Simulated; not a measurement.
Input (B97M-V/def2-TZVPD):

Input:
```yaml
crystal:
  periodic: [false, false, false]
  atoms:
    - {symbol: Rb, position_ang: [-0.00000000, -0.00000000, -2.05688587]}
    - {symbol: I, position_ang: [0.00000000, 0.00000000, 1.43593919]}
basis:
  gaussian:
    orbitals: def2-TZVPD
hamiltonian:
  xc: {name: B97M-V}
total_charge: -1
magnetization: {spin_polarized: true, initial_magnetization: 1}
output: {forces: true}
```

End of the output:

```
WARN dft: RAYON_NUM_THREADS=1 ignored (pool sized by the plan → 1); use --threads N
Functional definition: B97M-V
integrals: 0.06 GiB planned
738 factors; their error is unknown
mean field: 0.57 GiB planned
mean field evaluation 1: about -8754.0419 eV, gradient 2.4e1 eV
mean field evaluation 2: about -8751.4092 eV, gradient 3.3e1 eV
mean field evaluation 4: about -8759.6707 eV, gradient 3.7e0 eV
mean field evaluation 8: about -8759.7432 eV, gradient 1.9e-1 eV
mean field evaluation 16: about -8759.7383 eV, gradient 4.8e-4 eV
mean field evaluation 32: about -8758.7991 eV, gradient 7.2e-3 eV
mean field -8759.73830711 eV, -321.9144452226 hartree, gradient 6.2e-5 eV, S^2 0.751739; 4 other end points of the search recorded, 0 dependent functions left out
the calculation of the forces begins
reference -8759.73837407 eV, -321.9144476833 hartree; 18, 17 occupied and 74, 75 virtual orbitals, 738 factors
Total energy: -8759.73837407 eV, -321.9144476833 hartree
Atom 0 at    -0.000000    -0.000000    -2.056886 Å, force     0.000000     0.000000    -0.006704 eV/Å
Atom 1 at     0.000000     0.000000     1.435939 Å, force    -0.000000    -0.000000     0.006704 eV/Å
Dipole moment:     0.000000    -0.000000     0.141476 e Å
```
